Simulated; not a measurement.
Bk, configuration [Rn] 5f9 7s2. All-electron calculation, scalar-relativistic Kohn-Sham, LDA (Slater exchange, VWN5 correlation), spin-unpolarised, spherical densities, finite nucleus; Fermi nuclear charge, rms radius 5.82 fm (estimated from 0.836 A^(1/3) + 0.57 fm). Program: a radial shooting solver on a logarithmic mesh with Libxc functionals.

Normalised radial functions P(r) = r R(r), r in bohr:

```
   r/bohr * 5s, o 6s, + 7p (the largest magnitude, 1.49, reaches the edge; | marks zero, & curves that meet)
 0.003279                             + o   *
 0.005428                             +  o  *
 0.009057                             + o *
  0.01499                            *&
  0.02482                      *   o  |+
  0.04108                      *   o  +
    0.068                             + o  *
   0.1126                            +|    o     *
   0.1863                  *     o    |+
   0.3084                     *     o |+
   0.5106                           + |          o               *
   0.8452                   o         |+              *
    1.399           o                 |* +
    2.334                        o   +*
    3.864                      +      &
    6.397                      +      &
    10.59                          +  &
    17.53                             &
```

5s: eigenvalue -384.93 eV, 4 radial nodes at r = 0.0140, 0.0583, 0.151, 0.342 bohr, <r> = 0.601 bohr, 90 % of the charge inside 0.847 bohr. 6s: eigenvalue -54.544 eV, 5 radial nodes at r = 0.0140, 0.0581, 0.150, 0.328, 0.702 bohr, <r> = 1.33 bohr, 90 % of the charge inside 1.89 bohr. 7p (empty): eigenvalue -0.956 eV, 5 radial nodes at r = 0.0554, 0.157, 0.358, 0.789, 2.08 bohr, <r> = 6.20 bohr, 90 % of the charge inside 9.37 bohr.

The calculation behind this needed 0.22 s on one thread (processor not recorded).
